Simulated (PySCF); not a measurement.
Electron correlation in Ga⁻ (gallium, charge -1)

[Ar] 3d10 4s2 4p2, high-spin 3P determinant. Calculation: PySCF 2.14, in x2c-TZVPPall with one added diffuse shell each of s, p, d type (7s6p5d1f, 57 functions); scalar relativity by spin-free X2C-1e. Frozen: [Ne]; 22 electrons correlated.

```csv
level,correlation energy (mhartree)
CCSD,-330.00
(T),-11.17
CCSD(T),-341.17
```

Diagnostics: T1 = 0.012, D1 = 0.0436, largest double amplitude 0.077.

Cost of the coupled-cluster step: roughly 17 core-seconds, for 22 correlated electrons.

Iterations:

```
CC2 = 0
CCSD nocc = (np.int64(12), np.int64(10)), nmo = (52, 52)
frozen orbitals [[0, 1, 2, 3, 4], [0, 1, 2, 3, 4]]
max_cycle = 100
direct = 0
conv_tol = 1e-08
conv_tol_normt = 1e-06
diis_space = 8
diis_start_cycle = 0
Init t2, MP2 energy = -0.35184130112962
Init E_corr(UCCSD) = -0.351841301147645
cycle = 1  E_corr(UCCSD) = -0.309187984464173  dE = 0.0426533167  norm(t1,t2) = 0.10051
cycle = 2  E_corr(UCCSD) = -0.333204009344607  dE = -0.0240160249  norm(t1,t2) = 0.0373247
cycle = 3  E_corr(UCCSD) = -0.32862212434243  dE = 0.004581885  norm(t1,t2) = 0.0184522
cycle = 4  E_corr(UCCSD) = -0.32982275903634  dE = -0.00120063469  norm(t1,t2) = 0.00616913
cycle = 5  E_corr(UCCSD) = -0.330072427900442  dE = -0.000249668864  norm(t1,t2) = 0.00122985
cycle = 6  E_corr(UCCSD) = -0.33001196678892  dE = 6.04611115e-05  norm(t1,t2) = 0.000516892
cycle = 7  E_corr(UCCSD) = -0.329995211652444  dE = 1.67551365e-05  norm(t1,t2) = 0.000128539
cycle = 8  E_corr(UCCSD) = -0.330001443755888  dE = -6.23210344e-06  norm(t1,t2) = 4.98822e-05
cycle = 9  E_corr(UCCSD) = -0.33000307920133  dE = -1.63544544e-06  norm(t1,t2) = 1.55457e-05
cycle = 10  E_corr(UCCSD) = -0.330002134325054  dE = 9.44876277e-07  norm(t1,t2) = 6.05449e-06
cycle = 11  E_corr(UCCSD) = -0.33000230440305  dE = -1.70077997e-07  norm(t1,t2) = 2.31327e-06
cycle = 12  E_corr(UCCSD) = -0.330002379053405  dE = -7.46503548e-08  norm(t1,t2) = 7.2374e-07
cycle = 13  E_corr(UCCSD) = -0.330002329377979  dE = 4.96754257e-08  norm(t1,t2) = 3.35004e-07
cycle = 14  E_corr(UCCSD) = -0.330002356584816  dE = -2.72068365e-08  norm(t1,t2) = 1.30382e-07
cycle = 15  E_corr(UCCSD) = -0.330002355702019  dE = 8.82797002e-10  norm(t1,t2) = 5.33044e-08
UCCSD converged
E(UCCSD) = -1942.497392856245  E_corr = -0.330002355702019
UCCSD(T) correction = -0.0111678135508022
```

This basis was not built for core-valence correlation, so the inner-shell part is incomplete.
